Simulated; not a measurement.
The numbers below are computed, except where a source is named.
Isoelectronic series with 14 electrons, each ion in its NIST ground configuration. Level of theory: scalar-relativistic Kohn-Sham, PBE, spin-unpolarised, spherical densities, finite nucleus; Fermi nuclear charge, rms radius of each element as measured or else 0.836 A^(1/3) + 0.57 fm (a radial shooting solver on a logarithmic mesh with Libxc functionals). Total energies (hartree) and mean radii <r> (bohr) (* marks an orbital that is empty in some or all of the ions):

ion    configuration  E (hartree)     4s*     3d*      3p      3s       2p       2s
Cs41+   [Ne] 3s2 3p2   -6271.0809  0.4996  0.2289  0.2599  0.2680  0.09656   0.1105
Ce44+   [Ne] 3s2 3p2   -7042.2335  0.4673  0.2144  0.2436  0.2510  0.09083   0.1037
Pm47+   [Ne] 3s2 3p2   -7863.9945  0.4386  0.2016  0.2292  0.2358  0.08568  0.09760
Gd50+   [Ne] 3s2 3p2   -8737.7755  0.4129  0.1903  0.2163  0.2222  0.08105  0.09204
Ho53+   [Ne] 3s2 3p2   -9665.2392  0.3898  0.1801  0.2046  0.2098  0.07684  0.08696
Yb56+   [Ne] 3s2 3p2  -10648.0852  0.3688  0.1709  0.1941  0.1985  0.07301  0.08230
Ta59+   [Ne] 3s2 3p2  -11688.3310  0.3496  0.1626  0.1845  0.1882  0.06951  0.07800
Os62+   [Ne] 3s2 3p2  -12788.1028  0.3321  0.1550  0.1757  0.1786  0.06628  0.07402
Au65+   [Ne] 3s2 3p2  -13949.8768  0.3159  0.1481  0.1677  0.1698  0.06331  0.07032
Pb68+   [Ne] 3s2 3p2  -15176.2678  0.3010  0.1417  0.1602  0.1617  0.06055  0.06686
At71+   [Ne] 3s2 3p2  -16470.3937  0.2871  0.1359  0.1534  0.1541  0.05799  0.06361
Ra74+   [Ne] 3s2 3p2  -17835.1990  0.2742  0.1304  0.1470  0.1469  0.05560  0.06056
Pa77+   [Ne] 3s2 3p2  -19275.4872  0.2620  0.1254  0.1410  0.1402  0.05337  0.05767
Pu80+   [Ne] 3s2 3p2  -20794.0581  0.2507  0.1207  0.1355  0.1339  0.05128  0.05494
Bk83+   [Ne] 3s2 3p2  -22398.2606  0.2399  0.1163  0.1303  0.1279  0.04932  0.05234
Fm86+   [Ne] 3s2 3p2  -24091.4438  0.2298  0.1123  0.1254  0.1223  0.04747  0.04985
Lr89+   [Ne] 3s2 3p2  -25880.9450  0.2202  0.1084  0.1208  0.1169  0.04572  0.04748
Sg92+   [Ne] 3s2 3p2  -27774.8237  0.2110  0.1048  0.1165  0.1117  0.04407  0.04519
Mt95+   [Ne] 3s2 3p2  -29780.7448  0.2022  0.1014  0.1124  0.1067  0.04251  0.04299

Time and hardware: 19 timed runs behind this took 0.06 to 0.07 s of wall time each (median 0.06 s), on one thread (processor not recorded).
